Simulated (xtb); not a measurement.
Here is a job for xtb: the adduct of BF3 and dimethyl ether at a fixed geometry, run as a triplet. This is an excited state, as the ground state is a closed-shell singlet.
```
$ xtb mol.xyz --gfn 2 --uhf 2 --etemp 1000 --json

# file mol.xyz
13

B     -0.84490000    -0.56930000     1.19510000
F     -0.12640000     0.22900000     2.01150000
F     -0.59430000    -1.87640000     1.32960000
F     -2.13210000    -0.22540000     1.07980000
C      1.11390000    -0.68050000    -0.54940000
O     -0.21590000    -0.20410000    -0.36920000
C     -0.34680000     1.18180000    -0.66980000
H      1.80810000    -0.16810000     0.12210000
H      1.10740000    -1.74470000    -0.32300000
H      1.40880000    -0.52090000    -1.58830000
H     -0.10490000     1.34040000    -1.72240000
H      0.31000000     1.78400000    -0.03640000
H     -1.38290000     1.45430000    -0.47960000
```

Give the total energy (a free energy at this electronic temperature) at the level GFN2-xTB in xtb.

-26.603158 Ha

What partial charges in atom order does GFN2-xTB give?

B1 0.57, F2 -0.32, F3 -0.30, F4 -0.30, C5 -0.05, O6 -0.16, C7 -0.05, H8 0.11, H9 0.09, H10 0.10, H11 0.10, H12 0.11, H13 0.09

Give the dipole moment at the level GFN2-xTB.

6.35 D
